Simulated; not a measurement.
**Reading a saddle point**

A first-order saddle point of CH12N2Si, singlet, PBE0-D4/def2-TZVP, with one imaginary mode of 671i cm⁻¹:

| atom | x (Å) | y (Å) | z (Å) |
| --- | --- | --- | --- |
| Si1 | -0.2776 | 0.2793 | -1.1958 |
| H2 | -0.0822 | -1.3522 | -0.6098 |
| H3 | -0.6108 | 1.7384 | -1.5837 |
| H4 | -0.5443 | -0.3332 | -2.5353 |
| C5 | 1.5212 | 0.6528 | -0.7156 |
| H6 | -0.7230 | -0.1783 | 1.3164 |
| N7 | -1.5472 | 0.3354 | 0.1434 |
| H8 | 0.2003 | -1.3337 | 0.7127 |
| N9 | 0.0619 | -0.8986 | 1.7167 |
| H10 | 1.5390 | 1.2600 | 0.1973 |
| H11 | 1.9713 | 1.2749 | -1.4939 |
| H12 | 2.1413 | -0.2339 | -0.5657 |
| H13 | -2.0433 | 1.2197 | 0.1413 |
| H14 | -2.2278 | -0.4095 | 0.0297 |
| H15 | 0.9048 | -0.4481 | 2.0537 |
| H16 | -0.2833 | -1.5727 | 2.3888 |

Computed with an electronic-structure code (basis: def2-TZVPP and def2-QZVPP); correlated methods freeze the cores. Extrapolation: Hartree–Fock as exp(−7.88 √X), correlation as X^−2.97.

**Question.** Which contacts change along the imaginary mode, and what lies on either side? (Judge from chemistry; the calculation decides.)

**Answer.** By the calculation: The step is CH₆Si ([CH3][SiH3]) + NH₃ + NH₃ → CH₇NSi ([CH3][SiH2][NH2]) + NH₃ + H₂, with the molecules in contact on both sides. Shortening one way: Si1–N7, H2–H8, H6–N9; lengthening the same way: Si1–H2, H6–N7, H8–N9.
| pair | one side (Å) | saddle (Å) | other side (Å) |
| --- | --- | --- | --- |
| Si1–N7 | 3.27 | 1.85 | 1.73 |
| H2–H8 | 2.36 | 1.35 | 0.75 |
| H6–N9 | 2.19 | 1.14 | 1.02 |
| Si1–H2 | 1.49 | 1.74 | 4.09 |
| H6–N7 | 1.02 | 1.52 | 2.35 |
| H8–N9 | 1.01 | 1.10 | 2.57 |

**Question.** Which side is lower, and how far does the saddle lie above each? (Judge from chemistry; the value comes from the calculation.)

**Answer.** Computed: The side with Si1–N7, H2–H8, H6–N9 short is lower by 0.198 eV; the saddle lies 1.999 eV above it and 1.801 eV above the other (CCSD(T) at an estimated basis limit (MP2 extrapolated from triple and quadruple zeta, plus CCSD(T) − MP2 in triple zeta); electronic energies).

No T1 diagnostic of these runs exceeds 0.011.

Labels in which every atom is bracketed show which atoms are joined, not bond orders.

For scale, one of the runs: CCSD(T)/def2-TZVPP, 303 basis functions, launched by `dft run in.yaml --threads 8 --pin off --events-out ev --progress --plain --max-ram 19148MiB`. Hardware: 8 CPU threads of an Arm Neoverse V1, shared host. Wall time 2.6 min; peak host memory 11 GiB.
